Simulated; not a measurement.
Stepwise reaction of `CO[SiH2]OC` with hydrogen, as a gas-phase model of exchange steps in deposition or etching. ΔE in kJ/mol; ΔG adds harmonic PBE0-D4 terms to CCSD(T)/CBS, at 1 bar.

Computed with an electronic-structure code on PBE0-D4/def2-TZVP structures; ΔE is electronic, products minus reactants. CCSD(T)/CBS adds triple-zeta CCSD(T) − MP2 to the extrapolated MP2 energy (def2 sets, frozen cores). This one scheme is used for every species. Functionals use def2-TZVPP. B3LYP here is the variant with VWN-RPA as its local correlation; programs differ in this. One conformer a species, not always the lowest.

```json
{"step": "1", "reaction": "`CO[SiH2]OC` + H₂ → `CO[SiH3]` + CH₃OH", "PBE-D4": "89.0", "B3LYP-D4": "96.4", "ωB97M-V": "95.9", "CCSD(T)/CBS": "96.0", "ΔG(500 K)": "87.4"}
{"step": "2", "reaction": "`CO[SiH3]` + H₂ → SiH₄ + CH₃OH", "PBE-D4": "57.9", "B3LYP-D4": "66.2", "ωB97M-V": "65.2", "CCSD(T)/CBS": "66.3", "ΔG(500 K)": "71.1"}
```

Question: By hand: ΔE of the 2 steps together at CCSD(T)/CBS.

Answer: (96.0) + (66.3) = 162.3 kJ/mol, or 81.2 kJ/mol a step.

In ΔE each step is lower than the one before. All are uphill at CCSD(T)/CBS. ΔG lies between 71.1 and 87.4 kJ/mol a step. PBE-D4 differs from CCSD(T)/CBS by -8.4 to -7.0 kJ/mol a step. Isolated molecules leave out the surface, adducts and barriers. Largest T1 diagnostic: 0.011.

Wall-clock times of runs on species here (2 to 13 atoms): PBE0-D4/def2-TZVPP single point (5 runs), 0.05 to 3.3 s each; B3LYP-D4/def2-TZVPP single point (5 runs), 0.1 to 5.5 s each; PBE0-D4/def2-TZVP relaxation (5 runs), 0.15 to 53 s each; PBE0-D4/def2-TZVP vibrational analysis (5 runs), 0.15 s to 3.4 min each. They ran on 2 to 4 threads of Intel Xeon Platinum 8259CL (where recorded). Some hosts were shared, and the program was a development build.
